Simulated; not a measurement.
Values are calculated unless marked as measured or tabulated.
Ionisation ladder of antimony, from Sb XXIII to Sb XLIV. Each ion is in the ground configuration listed by NIST, and IE = E(next ion) - E(this ion). Code: a radial shooting solver on a logarithmic mesh with Libxc functionals. Model: non-relativistic Kohn-Sham, PBE, spin-polarised, spherical densities, point nucleus; open shells are filled with parallel spins first (spin-orbit coupling, left out, can overturn this in heavy ions); relativity is left out, which matters for an element this heavy.

| species | configuration | E (hartree) | IE, Delta-SCF (eV) | -e(HOMO) (eV) | HOMO | <r> HOMO (bohr) | IE, NIST (eV) | kind | error (eV) |
|---|---|---|---|---|---|---|---|---|---|
| Sb XXIII | [Ar] 3d10 4s1 | -6101.72862 | 677.77 | 662.73 | 4s up | 0.705 | 693.3 | semi-emp. | -15.5 |
| Sb XXIV | [Ar] 3d10 | -6076.82111 | 1221.5 | 1185.5 | 3d | 0.296 | 1214 | theory | +7.5 |
| Sb XXV | [Ar] 3d9 | -6031.93344 | 1294.1 | 1257.6 | 3d down | 0.292 | 1285 | theory | +9.1 |
| Sb XXVI | [Ar] 3d8 | -5984.37513 | 1368.0 | 1330.9 | 3d down | 0.289 | 1360 | theory | +8.0 |
| Sb XXVII | [Ar] 3d7 | -5934.10126 | 1443.0 | 1405.4 | 3d down | 0.285 | 1441 | theory | +2.0 |
| Sb XXVIII | [Ar] 3d6 | -5881.07080 | 1519.0 | 1480.9 | 3d down | 0.282 | 1518 | theory | +1.0 |
| Sb XXIX | [Ar] 3d5 | -5825.24791 | 1618.9 | 1579.0 | 3d up | 0.277 | 1606 | theory | +12.9 |
| Sb XXX | [Ar] 3d4 | -5765.75268 | 1699.7 | 1659.1 | 3d up | 0.274 | 1698 | theory | +1.7 |
| Sb XXXI | [Ar] 3d3 | -5703.29094 | 1781.5 | 1740.4 | 3d up | 0.270 | 1781 | theory | +0.5 |
| Sb XXXII | [Ar] 3d2 | -5637.82064 | 1864.4 | 1822.8 | 3d up | 0.267 | 1869 | theory | -4.6 |
| Sb XXXIII | [Ar] 3d1 | -5569.30383 | 1948.2 | 1906.2 | 3d up | 0.265 | 1954 | theory | -5.8 |
| Sb XXXIV | [Ar] | -5497.70829 | 2181.5 | 2144.6 | 3p | 0.299 | 2190 | theory | -8.5 |
| Sb XXXV | [Ne] 3s2 3p5 | -5417.54006 | 2255.0 | 2218.3 | 3p down | 0.297 | 2266 | theory | -11.0 |
| Sb XXXVI | [Ne] 3s2 3p4 | -5334.66936 | 2327.7 | 2291.6 | 3p down | 0.295 | 2349 | theory | -21.3 |
| Sb XXXVII | [Ne] 3s2 3p3 | -5249.12961 | 2424.4 | 2386.2 | 3p up | 0.292 | 2428 | theory | -3.6 |
| Sb XXXVIII | [Ne] 3s2 3p2 | -5160.03349 | 2500.5 | 2462.6 | 3p up | 0.290 | 2567 | theory | -66.5 |
| Sb XXXIX | [Ne] 3s2 3p1 | -5068.14078 | 2575.6 | 2538.3 | 3p up | 0.288 | 2654 | theory | -78.4 |
| Sb XL | [Ne] 3s2 | -4973.48861 | 2730.5 | 2696.9 | 3s | 0.301 | 2815 | theory | -84.5 |
| Sb XLI | [Ne] 3s1 | -4873.14511 | 2810.9 | 2777.0 | 3s up | 0.299 | 2900.0 | semi-emp. | -89.1 |
| Sb XLII | [Ne] | -4769.84822 | 6694.1 | 6590.5 | 2p | 0.107 | 6714 | theory | -19.9 |
| Sb XLIII | [He] 2s2 2p5 | -4523.84336 | 6900.7 | 6797.7 | 2p down | 0.106 | 6929 | theory | -28.3 |
| Sb XLIV | [He] 2s2 2p4 | -4270.24613 | 7104.3 | 7003.3 | 2p down | 0.106 | 7167 | theory | -62.7 |

Reference values: NIST Atomic Spectra Database (exp. = measured, semi-emp. = semi-empirical, theory = theoretical value adopted there). The ionisation energy per charge of the ion left behind rises most, in proportion, at Sb XLII ([Ne]), from 68.557 to 159.38 eV. Relativity is left out here, which matters for elements this heavy. Open shells are spherical and high-spin; term and fine-structure splittings are not resolved.

Timing: 23 timed runs behind this needed 0.06 to 0.13 s of wall time each (median 0.1 s), on one thread (processor not recorded).
